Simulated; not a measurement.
C2H8SSi2 can be A, `C=C[SiH2]S[SiH3]`, or B, `C[SiH]1[SiH2]CS1`.

Calculated with an electronic-structure code (gas phase, PBE0-D4/def2-TZVP geometries, no zero-point term in ΔE). CCSD(T)/CBS adds triple-zeta CCSD(T) − MP2 to the extrapolated MP2 energy (def2 sets, frozen cores). DFT in def2-TZVPP. B3LYP here is the variant with VWN-RPA as its local correlation; programs differ in this. One conformer a species, not always the lowest.

(1) Which isomer does CCSD(T)/CBS put lower? Give the gap. (An estimate is asked.)

(2) Give E(B) − E(A) in kJ/mol with r2SCAN-D4, PBE-D4, PBE0-D4, B3LYP, CCSD/def2-TZVPP, B3LYP-D4, B2PLYP. (Estimate.)

Largest T1 diagnostic: 0.012.

## Answers

(1) The program gave: B, by 2.3 kJ/mol.

(2) The calculation gave: r2SCAN-D4 -12.3, PBE-D4 -24.8, PBE0-D4 -25.9, B3LYP 4.7, CCSD/def2-TZVPP 2.3, B3LYP-D4 4.3, B2PLYP 2.6. The order is the other way round with B3LYP, CCSD/def2-TZVPP, B3LYP-D4, B2PLYP.

In def2-TZVPP, CCSD(T) changes the Hartree–Fock value by −33.0 kJ/mol (the triples alone add −2.5 kJ/mol) and MP2 changes it by −37.5 kJ/mol.

Wall times of runs on species here (13 atoms): PBE-D4/def2-TZVPP single point (2 runs), 3 to 4.3 s each; CCSD(T)/def2-TZVPP single point (2 runs), 3.5 to 5 min each. They ran on 4 threads of Arm Neoverse V2 or Intel Xeon 6975P-C. The hosts were shared with other jobs. The program was a development build.
